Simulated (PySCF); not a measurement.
## The 7-electron isoelectronic series, non-relativistic

All values are computed (PySCF 2.14, energy differences of UHF-based or UKS calculations, no spin-orbit coupling). Each ion has its own even-tempered basis scaled to its charge (17s11p6d5f for the first); frozen: nothing. Ionisation energies in eV, correlation energies of the ion in mhartree.

```
  ion      configuration      UHF  MP2 (all electrons)  E_corr CCSD(T)  NIST (with spin-orbit, Breit and QED)
  F²⁺  [He] 2s2 2p3 (4S)   62.259               62.889             n/a                             62.708 (s)
Ni²¹⁺  [He] 2s2 2p3 (4S)   1887.2               1887.2          -204.6                           1880 ± 5 (s)
Ge²⁵⁺  [He] 2s2 2p3 (4S)   2584.6               2584.4          -205.7                          2575 ± 19 (s)
Dy⁵⁹⁺  [He] 2s2 2p3 (4S)  12907.7              12906.0             n/a                          12986 ± 7 (t)
Au⁷²⁺  [He] 2s2 2p3 (4S)  18933.1              18930.8          -211.0                         19150 ± 70 (t)
Sg⁹⁹⁺  [He] 2s2 2p3 (4S)  35120.8              35117.3          -211.9                        36100 ± 500 (t)
```

Q: Interpolate the row of Br²⁸⁺.

A: configuration [He] 2s2 2p3 (4S); UHF 3179.1; MP2 (all electrons) 3178.8; E_corr CCSD(T) -206.6; NIST (with spin-orbit, Breit and QED) 3169 ± 24 (s).

Each ion has its own basis, which adds noise of up to about 0.1 % along the series.

NIST values marked (s) are semi-empirical, (t) theoretical. Open shells are high-spin determinants of the terms that Hund's rules give; for the heavier ions, far from LS coupling, these are not the ground levels.

All relativistic terms are absent from the calculated values; where these lie close to NIST, scalar and spin-orbit shifts of opposite sign can cancel.
